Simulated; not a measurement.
A set of 12 reactions (substitution), with CCSD(T)/CBS values in kJ/mol:

| reaction | ΔE |
| --- | --- |
| `OB[CH2][AlH2]` + NH₃ → `NCBO` + `[AlH3]` | 101.9 |
| `CCC(C)(C)CC` + `Sc1ccccc1` → `CCSc1ccccc1` + `CCC(C)C` | 3.3 |
| `C[Si](O)([SiH3])Cl` + `[SH][SnH3]` → `C[S][SnH3]` + `O[SiH]([SiH3])Cl` | 68.9 |
| `N=C(N)[SiH3]` + HCl → `N=C(N)Cl` + SiH₄ | 18.1 |
| `NBOCCF` + `CC(O)F` → `CC(F)OCCF` + `NBO` | -6.1 |
| `CCCO` + `O[SiH3]` → `CCCO[SiH3]` + H₂O | -6.8 |
| `C#[C][AlH][OH]` + `C=C=N` → `C#CN=C=C` + `[OH][AlH2]` | 136.2 |
| `CC(C)(C)S` + `[CH3][Ga]([NH2])[OH]` → `C[O][Ga]([CH3])[NH2]` + `CC(C)S` | 71.7 |
| `CCOC(=S)S` + `OB(O)O` → `CCOB(O)O` + `OC(=S)S` | -4.9 |
| `C=[C]([AlH2])[SiH2]S` + H₂S → `C=[C]([AlH2])S` + `[SiH3]S` | 60.8 |
| `C=C([SiH3])NC` + `[NH2][AlH2]` → `C=C([SiH3])[NH][AlH2]` + CH₃NH₂ | 9.4 |
| `N#[C][In]([F])[Cl]` + CH₃SH → `CSC#N` + `[F][InH][Cl]` | 39.5 |

Gas-phase electronic energies from the program, PBE0-D4/def2-TZVP geometries. CCSD(T)/CBS adds triple-zeta CCSD(T) − MP2 to the extrapolated MP2 energy (def2 sets, frozen cores). This one scheme is used for every species. DFT in def2-TZVPP. B3LYP here is the variant with VWN-RPA as its local correlation; programs differ in this. Elements past krypton have def2 core potentials. For Ga, In, Sn outer-core shells are correlated without core-valence functions, which leaves a few kJ/mol of doubt a bond. Scalar relativity is left out up to krypton. One conformer a species, not always the lowest. Close contacts that the SMILES don't draw, and that count in the energies: S···Al 2.57 Å in `C=[C]([AlH2])[SiH2]S`.

Problem. Give the mean, mean absolute and largest difference (level minus CCSD(T)/CBS, kJ/mol) for: PBE-D4, r2SCAN-D4, B3LYP-D4, ωB97X-V, ωB97M-V, B2PLYP, PBE, r2SCAN, PBE0, B3LYP, SCS-MP2/def2-TZVPP, CCSD/def2-TZVPP, HF/def2-QZVPP, CCSD/CBS(def2). (Best estimate.)

Solution. Computed: 
```
             level  mean  mean absolute  largest
            PBE-D4  -7.0            8.6    -30.5
         r2SCAN-D4  -4.0            6.8    -21.7
          B3LYP-D4  -6.2            6.9    -20.3
           ωB97X-V  -3.6            4.8    -10.7
           ωB97M-V  -1.4            3.7     -6.5
            B2PLYP  -4.3            5.8    -11.3
               PBE  -8.0           10.3    -30.0
            r2SCAN  -4.3            7.1    -21.5
              PBE0  -5.6            7.7    -22.1
             B3LYP  -7.9           10.0    -19.6
SCS-MP2/def2-TZVPP  -1.0            1.9     -5.1
   CCSD/def2-TZVPP   0.1            2.5      6.0
     HF/def2-QZVPP  -5.2            9.0    -22.8
    CCSD/CBS(def2)   0.0            1.4     -2.9
```

The largest T1 diagnostic in the set is 0.017, for `OC(=S)S` (customary mark 0.02).

CCSD(T)/CBS is a level of theory with its own doubt, and the functionals carry their triple-zeta basis error, so these figures describe this set and don't rank the functionals.

Wall times of runs on species here (2 to 23 atoms): PBE-D4/def2-TZVPP single point (48 runs), 0.2 to 20 s each on 2 to 4 threads, plus one NVIDIA H100 GPU for 8 of the runs; wB97X-V/def2-TZVPP single point (48 runs), 0.45 to 19 s each on 2 to 4 threads, plus one NVIDIA H100 GPU for 8 of the runs; CCSD(T)/def2-QZVPP single point (13 runs), 0.95 to 77 s each on 2 to 4 threads, plus one NVIDIA H100 GPU for 3 of the runs; PBE0-D4/def2-TZVP vibrational analysis (36 runs), 0.8 s to 5.1 min each on 2 to 4 threads, plus one NVIDIA H100 GPU for 2 of the runs. They ran on various AMD EPYC, Arm Neoverse and Intel Xeon processors (where recorded). Some hosts and some GPUs were shared, so the times are rough. The program was a development build.
